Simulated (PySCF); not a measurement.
CH6BClO, neutral, multiplicity 1. Atoms are numbered in the order given.

```xyz
10

B      0.9997     0.1429     0.3381
H      0.9247     0.5337     1.4982
H      2.0667     0.3076    -0.2359
Cl     0.2428    -1.5078     0.0816
C     -1.3150     1.3897    -0.0013
O      0.0231     1.1829    -0.5140
H     -1.2817     1.8470     1.0080
H     -1.7581     0.3802     0.0622
H     -1.8800     2.0181    -0.7150
H      0.5076     2.0305    -0.5756
```
Charge 0, spin multiplicity 1.

The structure is a stationary point at PBE-D3(BJ)/def2-SVP.

Method: HF/pcSseg-1 in PySCF.

GIAO shieldings, no solvent; atoms listed in one row are averaged. δ = σ(ref) − σ: ¹¹B against BF3 (σ = 102.7 ppm); ¹H against TMS (σ = 31.99 ppm); ³⁵Cl against HCl (σ = 958.2 ppm); ¹³C against TMS (σ = 192.6 ppm); ¹⁷O against H2O (σ = 333.0 ppm), references at their B3LYP-D3(BJ)/def2-TZVP geometries, non-relativistic (without spin–orbit terms, shifts of atoms bonded to Cl or Br come out too high).

Computed chemical shifts:
| nucleus | atoms | count | δ (ppm) |
|---|---|---|---|
| ¹¹B | B1 | 1 | -3.0 |
| ¹H | H7, H8, H9 | 3 | 4.39 |
| ¹H | H3 | 1 | 4.01 |
| ¹H | H2 | 1 | 3.83 |
| ¹H | H10 | 1 | 3.08 |
| ³⁵Cl | Cl4 | 1 | -49.3 |
| ¹³C | C5 | 1 | 55.6 |
| ¹⁷O | O6 | 1 | 25.5 |
